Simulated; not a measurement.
The same substitution along the group B, Al, Ga.

Gas-phase electronic energies from the program, PBE0-D4/def2-TZVP geometries. CCSD(T)/CBS adds triple-zeta CCSD(T) − MP2 to the extrapolated MP2 energy (def2 sets, frozen cores). DFT in def2-TZVPP. For Ga outer-core shells are correlated without core-valence functions, which leaves a few kJ/mol of doubt a bond. Scalar relativity is left out up to krypton. One conformer a species, not always the lowest.

```csv
reaction,HF/CBS(def2) (kJ/mol),RPA@PBE/def2-TZVPP (kJ/mol)
`BNCC` + `CC(O)F` → `COC(C)F` + `BNC`,41,43
`CC[NH][AlH2]` + `CC(O)F` → `COC(C)F` + `C[NH][AlH2]`,42,44
`CC[NH][GaH2]` + `CC(O)F` → `COC(C)F` + `C[NH][GaH2]`,42,45
```

Problem. Give the CCSD(T)/CBS values in the same order. (Best estimate.)

Solution. The calculation gave: 50, 51, 52 kJ/mol.

Largest T1 diagnostic: 0.015, for `C[NH][GaH2]`.

Wall-clock times of runs on species here: PBE0-D4/def2-TZVP vibrational analysis (8 runs), 28 s to 5.7 min each. They ran on 2 to 4 threads of various Arm Neoverse and Intel Xeon processors (where recorded). Some shared hosts; development build.
